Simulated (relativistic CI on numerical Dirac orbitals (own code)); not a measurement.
Bh97+: sensitivity of the levels to the model

Base calculation: Dirac-Coulomb-Breit CI, orbitals from a KLI potential per configuration, model QED (radiative potential, 1s self-energy scaled to tabulated hydrogen-like ionisation energies), unscaled Slater integrals.

Configurations in the expansion (outside the closed core 1s2): 2s2 2p6, 2s2 2p5 3s, 2s2 2p5 3p, 2s2 2p5 3d, 2s 2p6 3s, 2s 2p6 3p, 2s2 2p5 4s, 2s2 2p5 4p, 2s 2p6 3d, 2s2 2p5 4d, 2s2 2p4 3s2, 2s2 2p5 4f, 2s2 2p4 3s 3p, 2s2 2p4 3s 3d, 2s2 2p4 3p2, 2s2 2p4 3p 3d. Levels of other configurations are missing.

Variants: (1) valence Slater integrals scaled by 0.9. Shifts of the energy above 2s2 2p6 1S_0, in eV, for the lowest level and the first level of each name with at least 55 % of one term (blank where a level changes its place among those of its configuration and J or its character, or is not in the variant):

| Level | Base | Δ(1) |
| --- | --- | --- |
| 2s2 2p6 1S_0 | 0.0 | 0.0 |
| 2s2 2p5 3s 3P°_2 | 16923.2 | +0.4 |
| 2s2 2p5 3s 1P°_1 | 16938.7 | -1.0 |
| 2s2 2p5 3p 3D_3 | 19607.1 | +0.3 |
| 2s2 2p5 3p 1P_1 | 19609.4 | +0.4 |
| 2s2 2p5 3p 3P_2 | 19631.2 | -1.4 |
| 2s2 2p5 3p 1S_0 | 19731.2 | -10.8 |
| 2s2 2p5 3d 3P°_0 | 19864.5 | +2.5 |
| 2s2 2p5 3d 3P°_1 | 19877.5 | +0.1 |
| 2s2 2p5 3d 3F°_4 | 20334.5 | +1.3 |
| 2s2 2p5 3d 3D°_3 | 20364.1 | -1.0 |
| 2s2 2p5 3d 1P°_1 | 20404.9 | -5.6 |
| 2s2 2p5 4s 3P°_2 | 25420.3 | 0.0 |
| 2s2 2p5 4s 1P°_1 | 25424.7 | -0.4 |

At this charge energies of transitions that change n are usually good to better than 1 %, and those within a shell (Δn = 0) to a few per cent.

Ionisation energy from the two ground configurations alone: base 35192.6 eV. The NIST ASD value (theoretical) is 35200 eV.

LS names give the leading component of a level, which can be under half, so a name can repeat, a term be missing and a line seem to break the LS rules.

Time and hardware: of two timed runs behind this, the shorter took 0.55 s of wall time and the longer 0.59 s, on one thread (processor not recorded).
